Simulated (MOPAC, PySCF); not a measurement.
C9H9B2N, SMILES `c1(B)c2ncccc2cc(c1)B`, neutral singlet in the gas phase. 

Cartesian coordinates (Å):
SMILES: Bc1cc(B)c2ncccc2c1
```xyz
21

B      3.5239     0.0220    -0.3142
C      1.9891     0.1095    -0.1683
C      1.3133     1.3611     0.0082
C     -0.0751     1.4919     0.1453
B     -0.6843     2.9043     0.3325
C     -0.8712     0.2805     0.1042
N     -2.2242     0.3716     0.2338
C     -2.9423    -0.7410     0.1945
C     -2.3996    -2.0458     0.0246
C     -1.0283    -2.1693    -0.1096
C     -0.2184    -0.9975    -0.0731
C      1.1945    -1.0478    -0.2044
H      4.2036     1.0309    -0.2824
H      4.0590    -1.0620    -0.4621
H      1.9259     2.2768     0.0380
H     -1.8741     3.0897     0.4600
H      0.0820     3.8519     0.3498
H     -4.0365    -0.6211     0.3036
H     -3.0639    -2.9221     0.0024
H     -0.5491    -3.1522    -0.2441
H      1.6758    -2.0314    -0.3389
```
Charge 0, spin multiplicity 1.

All levels are single points at this geometry (PBE-D3(BJ)/def2-SVP); Pople sets use spherical d functions. Orbital energies aren't observables, and empty levels follow the basis.

```csv
level,HOMO (eV),LUMO (eV),gap (eV),dipole (D),"vertical IE, Delta-SCF (eV)"
PBE-D3(BJ)/def2-TZVP in PySCF,-6.09,-3.59,2.50,3.59,–
B3LYP/3-21G in PySCF,-6.89,-2.69,4.20,3.64,–
BP86/6-31G* in PySCF,-5.93,-3.38,2.54,3.59,–
M06-2X/6-31G* in PySCF,-8.07,-1.69,6.38,3.31,–
HF/3-21G in PySCF,-8.86,0.85,9.71,3.72,–
HF/6-31G* in PySCF,-8.67,1.03,9.70,3.58,–
HF/STO-3G in PySCF,-6.83,3.87,10.70,2.76,–
AM1 in MOPAC,-9.27,-0.98,8.29,2.47,–
PM7 in MOPAC,-9.39,-1.47,7.92,2.86,–
```
